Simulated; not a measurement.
Isoelectronic series with 85 electrons, each ion in its NIST ground configuration. All-electron calculation, Dirac Kohn-Sham, PBE, spin-unpolarised, spherical densities, finite nucleus; open shells fill j = l - 1/2 first; Fermi nuclear charge, rms radius of each element as measured or else 0.836 A^(1/3) + 0.57 fm. Program: a radial shooting solver on a logarithmic mesh with Libxc functionals. Total energies (hartree) and orbital eigenvalues (hartree):

ion,configuration,E (hartree),6s1/2,5d5/2,5d3/2
Ra3+,[Hg] 6p5,-25036.9705,-2.12729,-3.33065,-3.53534
Pa6+,[Hg] 6p5,-27279.5670,-4.00051,-5.82663,-6.10611
Pu9+,[Hg] 5f3 6p2,-29650.6698,-5.98058,-8.30129,-8.65911
Bk12+,[Hg] 5f3 6p2,-32161.4273,-8.53805,-11.57535,-12.03612
Fm15+,[Hg] 5f5,-34814.8259,-11.27878,-14.94582,-15.51812
Lr18+,[Hg] 5f5,-37621.7943,-14.54197,-19.00342,-19.71566

Run times: 6 timed runs behind this needed 0.17 to 0.19 s of wall time each (median 0.18 s), on one thread (processor not recorded).
